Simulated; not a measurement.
Reactions of `CS[SiH](N)O`.

Calculated with an electronic-structure code (gas phase, PBE0-D4/def2-TZVP geometries, no zero-point term in ΔE). CCSD(T)/CBS is the MP2 limit (def2-TZVPP, def2-QZVPP) plus CCSD(T) − MP2 in def2-TZVPP, frozen cores. This one scheme is used for every species, atoms too. Open shells (•) are unrestricted, without spin–orbit coupling. Spin–orbit coupling would lower the free atoms: a little for C, O, S, Si. Each species was taken in one conformer, which may not be the lowest.

Question: Order these by ΔE at CCSD(T)/CBS, lowest first. (Estimate.)
A. `CS[SiH](N)O` + SiH₄ → `CS[SiH](N)[SiH3]` + H₂O
B. `CS[SiH](N)O` → C• + 7 H• + N• + O• + S• + Si•
C. `CS[SiH](N)O` → `[CH2]` (triplet) + `N[SiH](O)S`
D. `CS[SiH](N)O` + CH₃OH → `CO[SiH](N)O` + CH₃SH
E. `CS[SiH](N)O` + `COC=O` → `CO[SiH](N)O` + `CSC=O`
F. `CS[SiH](N)O` + `N[Si@@H](F)O[Si@@H](N)F` → `N[Si@H](F)O[Si@@H](N)O` + `CS[SiH](N)F`
G. `CS[SiH](N)O` + `[SiH3]BN[SiH3]` → `CN([SiH3])B[SiH3]` + `N[SiH](O)S`
H. `CS[SiH](N)O` → `N[Si]O` + CH₃SH

Answer: D (-12.0 kcal/mol), E (-5.8 kcal/mol), F (-1.5 kcal/mol), G (+4.4 kcal/mol), A (+25.7 kcal/mol), H (+47.9 kcal/mol), C (+100.8 kcal/mol), B (+1041.3 kcal/mol).

Largest T1 diagnostic: 0.016, for `CSC=O`.

Wall-clock times of runs on species here: PBE0-D4/def2-TZVP vibrational analysis (10 runs), 0.8 s to 2.9 min each. They ran on 2 to 4 threads of various AMD EPYC, Arm Neoverse and Intel Xeon processors (where recorded). Some shared hosts; development build.
